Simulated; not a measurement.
Values are calculated unless marked as measured or tabulated.
All-electron atom: La4+ in [Kr] 4d9.5 5s2 5p5 6p0.5 (fractional occupations, a model configuration). Level of theory: scalar-relativistic Kohn-Sham, exchange-only B88, spin-polarised, spherical densities, finite nucleus; open shells are filled with parallel spins first (spin-orbit coupling, left out, can overturn this in heavy ions); Fermi nuclear charge, rms radius 4.855 fm (a radial shooting solver on a logarithmic mesh with Libxc functionals).

Local quantities along the radius. ELF = 1/(1 + alpha^2) is the electron localisation function; alpha = (tau - tau_W)/tau_unif compares the Pauli kinetic energy density with that of the uniform gas (summed over spins). tau is taken from the large components.

```
   r/bohr * ELF (the largest magnitude, 0.999, reaches the edge; | marks zero)
 0.002507 |                                                      *
 0.003398 |                                                      *
 0.004568 |                                                      *
 0.006142 |                                                      *
 0.008324 |                                                      *
  0.01119 |                                                     *
  0.01517 |                                                    *
  0.02039 |                                            *
  0.02764 |                          *
  0.03716 |                 *
  0.05036 |                          *
   0.0677 |                                       *
  0.09176 |                                     *
   0.1234 |                     *
   0.1672 |                      *
   0.2248 |                                       *
   0.3022 |                                    *
   0.4096 |          *
   0.5507 |                                 *
   0.7463 |                                       *
    1.003 |                 *
     1.36 |                        *
    1.828 |                                          *
    2.478 |             *
    3.331 |  *
    4.515 |        *
     6.07 | *
    8.227 *
```

On this mesh the ELF has minima near r = 0.037, 0.14, 0.41, 1.2, 3.3 bohr, which separate the shells, and maxima near 0.079 (0.75), 0.26 (0.76), 0.64 (0.76), 1.8 (0.78), 4.5 (0.17).

Run time: the calculation behind this took 0.29 s of wall time on one thread (processor not recorded).
